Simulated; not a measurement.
# Cost against result

Saddle point of CH₈BNO₂, closed shell (CH₆BNO₂ ([CH3][NH][B]([OH])[OH]) + H₂ → BH₃O₂ ([OH][BH][OH]) + CH₅N ([CH3][NH2]) (still joined by a long B–N bond); bonds formed: B1–H7, N2–H6; bonds broken: H6–H7; bonds weakened to dative contacts: B1–N2), PBE0-D4/def2-TZVP structure:

| atom | x (Å) | y (Å) | z (Å) |
| --- | --- | --- | --- |
| B1 | -0.0535 | 0.8806 | -0.3937 |
| N2 | -0.2914 | -0.1616 | 0.7537 |
| C3 | -0.0667 | -1.5723 | 0.5201 |
| O4 | 0.2142 | 0.4572 | -1.6954 |
| O5 | -0.9159 | 1.9521 | -0.2219 |
| H6 | 0.7782 | 0.5697 | 0.8510 |
| H7 | 1.2946 | 1.2392 | 0.2259 |
| H8 | -1.1093 | 0.0525 | 1.3091 |
| H9 | 0.9429 | -1.7169 | 0.1228 |
| H10 | -0.1300 | -2.1350 | 1.4530 |
| H11 | -0.7725 | -1.9967 | -0.1995 |
| H12 | 0.9573 | -0.1412 | -1.7748 |
| H13 | -0.8480 | 2.5723 | -0.9502 |

Barriers are electronic and count from the start structure reached by relaxing down the imaginary mode.

Program: an electronic-structure code. Basis: as named in each row. Cores are frozen in the correlated methods. B3LYP uses VWN-RPA correlation. Extrapolation: Hartree–Fock as exp(−7.88 √X), correlation as X^−2.97.

Times are rough, for one single point on 8 threads of a shared host (Oxide Virtual Turin-like).

The estimate by CCSD(T) at an estimated basis limit (MP2 extrapolated from triple and quadruple zeta, plus CCSD(T) − MP2 in triple zeta) is 216.1 kJ/mol.

| method | basis | time (s) | barrier (kJ/mol) | method less estimate |
| --- | --- | --- | --- | --- |
| HF | STO-3G | under 1 | 355.7 | 139.5 |
| PBE-D4 | STO-3G | under 1 | 254.0 | 37.8 |
| B3LYP-D4 | 6-31G | under 1 | 225.0 | 8.8 |
| SPW92 | def2-SVP | under 1 | 133.6 | -82.5 |
| PBE-D4 | def2-SVP | under 1 | 167.7 | -48.4 |
| PBE0-D4 | def2-SVP | under 1 | 181.2 | -34.9 |
| SPW92 | def2-TZVPP | 1 | 148.5 | -67.6 |
| PBE-D4 | def2-TZVPP | 2 | 182.4 | -33.8 |
| BLYP-D4 | def2-TZVPP | 2 | 205.9 | -10.2 |
| B3LYP-D4 | def2-TZVPP | 2 | 213.2 | -2.9 |
| PBE0-D4 | def2-TZVPP | 2 | 193.9 | -22.2 |
| BHLYP-D4 | def2-TZVPP | 2 | 228.1 | 11.9 |
| wB97M-V | def2-SVP | 2 | 190.6 | -25.6 |
| CAM-B3LYP-D4 | def2-TZVPP | 2 | 213.9 | -2.2 |
| r2SCAN-D4 | def2-TZVPP | 2 | 194.7 | -21.4 |
| r2SCAN0-D4 | def2-TZVPP | 2 | 202.3 | -13.8 |
| wB97X-V | def2-TZVPP | 3 | 210.2 | -6.0 |
| B2PLYP | def2-TZVPP | 3 | 217.8 | 1.7 |
| RPA on PBE | def2-TZVPP | 3 | 214.6 | -1.5 |
| PBE-QIDH | def2-TZVPP | 4 | 205.5 | -10.6 |
| CCSD(T) | def2-SVP | 4 | 211.6 | -4.5 |
| B97M-V | def2-TZVPP | 4 | 203.5 | -12.6 |
| wB97M-V | def2-TZVPP | 4 | 209.4 | -6.7 |
| MP2 | def2-QZVPP | 11 | 213.4 | -2.8 |
| CCSD(T) | def2-TZVPP | 69 | 215.0 | -1.1 |

All methods are single points on the PBE0-D4 structures.

T1 diagnostic: at most 0.012.

Labels in which every atom is bracketed show which atoms are joined, not bond orders.
